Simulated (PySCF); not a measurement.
## The third ionisation energy along the halogens

Calculated with PySCF 2.14 from differences of total energies of unrestricted determinants, without spin-orbit coupling. Values in eV. The last column holds reference values (NIST; (s) semi-empirical, (t) theoretical, else measured). Unmarked ones compare directly (S terms, centres of terms, or small fine structure); those marked * lie between the lowest fine-structure levels and include a spin-orbit shift.

| element | configurations | UHF | MP2 (valence) | CCSD(T) (valence) | LDA | PBE0 | SCS-MP2 (valence and next inner shell) | reference |
| --- | --- | --- | --- | --- | --- | --- | --- | --- |
| F (aug-cc-pCVTZ-DK, spin-free X2C) | [He] 2s2 2p3 → [He] 2s2 2p2 | 62.224 | 62.821 | 62.601 | 63.150 | 62.904 | 62.588 | 62.708 (s) * |
| Cl (aug-cc-pCVTZ-DK, spin-free X2C) | [Ne] 3s2 3p3 → [Ne] 3s2 3p2 | 38.957 | 39.614 | 39.580 | 39.660 | 39.659 | 39.456 | 39.8 ± 0.11 (s) * |
| I (aug-cc-pwCVTZ-DK3, spin-free X2C) | [Kr] 4d10 5s2 5p3 → [Kr] 4d10 5s2 5p2 | 29.849 | 30.302 | 30.313 | 30.498 | 30.402 | 30.377 | 29.57 ± 0.025 * |
| At (aug-cc-pwCVTZ-DK3, spin-free X2C) | [Xe] 4f14 5d10 6s2 6p3 → [Xe] 4f14 5d10 6s2 6p2 | 28.230 | 28.607 | 28.635 | 28.860 | 28.735 | 28.709 | 26.58 ± 0.05 (s) * |

For At a determinant mixes LS terms or the coupling is close to jj, so these rows are model values.

"Valence" correlates the outer s and p shells and, in groups 3 to 12 and the f block, the outer d or f shell, open or full, or the next shell where the ion has no valence electron left; the wider scheme adds the next inner shell.
